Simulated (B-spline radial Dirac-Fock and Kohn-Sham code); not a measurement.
## Pa⁵⁺: non-radiative channels of the M3 vacancy

System: Pa⁵⁺, [Xe] 4f14 5d10 6s2 6p6.

These are calculated numbers from a radial B-spline solver; the model is independent-particle rates on relativistic LDA orbitals of the hole state (multipoles up to L = 3, Coulomb Auger matrix elements, transition energies from Dirac-Fock). Kinetic energies are configuration averages from the vacuum level; the two-hole energies are estimated from single-hole states.

```
transition  kinetic energy (eV)  width (meV)  share (%)
   M3-M4N6                89.19          195        1.9
   M3-M4N7                97.72          281        2.7
   M3-M5N6                254.2         2660       25.4
   M3-M5N7                266.3         3240       31.0
   M3-M4O3                281.2          134        1.3
   M3-M5O1                330.0          294        2.8
   M3-M5O2                395.7          307        2.9
   M3-M5O3                448.4          330        3.1
   M3-M5O4                549.4          108        1.0
   M3-M5O5                557.8          161        1.5
   M3-N3N3               2050.2          130        1.2
   M3-N3N4               2310.8          196        1.9
   M3-N3N5               2353.9          253        2.4
   M3-N3N6               2694.2          191        1.8
   M3-N3N7               2705.2          218        2.1
   M3-N6N7               3347.8          225        2.2
```

Coster-Kronig rates are the weakest part of this model and often come out 1.5 to 2.5 times too large. The listed channels hold 85 % of the non-radiative rate. Summed by principal shells, of 10.5 eV in all: MMN 61.0 %, MNN 17.9 %, MMO 14.2 %, MNO 3.9 %, MMP 2.3 %, MNP 0.5 %.
